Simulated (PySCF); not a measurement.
Structure with atom numbers: `[CH2:1]=[C:2]([O:3][CH3:4])[C@@H:5]1[CH2:6][SiH2:7]1`. Hydrogens are named by the atom that carries them. Ha(C6), Ha(Si7) are cis to C2 on the ring; Ha(C1) is cis to O3; Hb(C6), Hb(Si7) are trans to C2 on the ring; Hb(C1) is trans to O3.

Theoretical values (PySCF 2.14): GIAO CAM-B3LYP/pcSseg-1 shieldings, PBE0-D3(BJ)/def2-SVP structure. Gas phase, one averaged value for each set of equivalent atoms, relativity neglected, one computed conformer.

Shifts are taken against calculated references (same method and geometry level): TMS for ¹³C and ¹H and ²⁹Si; H2O for ¹⁷O.

```csv
atoms,nucleus,count,δ (ppm)
O3,¹⁷O,1,111.6
Hb(Si7),¹H,1,2.65
Si7,²⁹Si,1,?
C2,¹³C,1,?
C5,¹³C,1,12.9
H(C4),¹H,3,3.45
Ha(C1),¹H,1,3.73
Ha(Si7),¹H,1,?
C4,¹³C,1,54.5
C1,¹³C,1,80.7
C6,¹³C,1,-3.7
Ha(C6),¹H,1,0.97
H(C5),¹H,1,1.45
Hb(C1),¹H,1,?
Hb(C6),¹H,1,?
```

**Question.** Estimate the values marked ?.

**Answer.** 
- C2: 175.6 ppm, alkene carbon bearing oxygen; an sp2 carbon further deshielded by the attached heteroatom
- Hb(C1): 4.05 ppm, hydrogen on a β carbon of an enol-ether or enamine type C=C; lone-pair donation from O or N shields it, upfield of ordinary alkene protons
- Ha(Si7): 2.82 ppm, hydrogen on a silicon bonded to 2 C, in a 3-membered ring
- Hb(C6): 0.58 ppm, hydrogen on a three-membered-ring carbon; cyclopropane-type protons are shielded by the ring
- Si7: -133.5 ppm, silicon bonded to 2 C, 2 H, in a 3-membered ring

Shifts are as computed, not scaled to solution data. Of 1313 compounds with measured shifts, 239 miss one by over three times the rms of a fit or turn the order of signals round; such compounds aren't used in these exercises. Experimental scales use liquid or dissolved standards, which lie at an offset from isolated H2O (liquid H2O: subtract about 36 ppm).

Time and hardware: the CAM-B3LYP/pcSseg-1 NMR shielding run behind this (17 atoms in its input) needed 30 s of wall time on one thread of Arm Neoverse V1, with a peak memory of 0.98 GiB. The host was shared, so the time is rough.
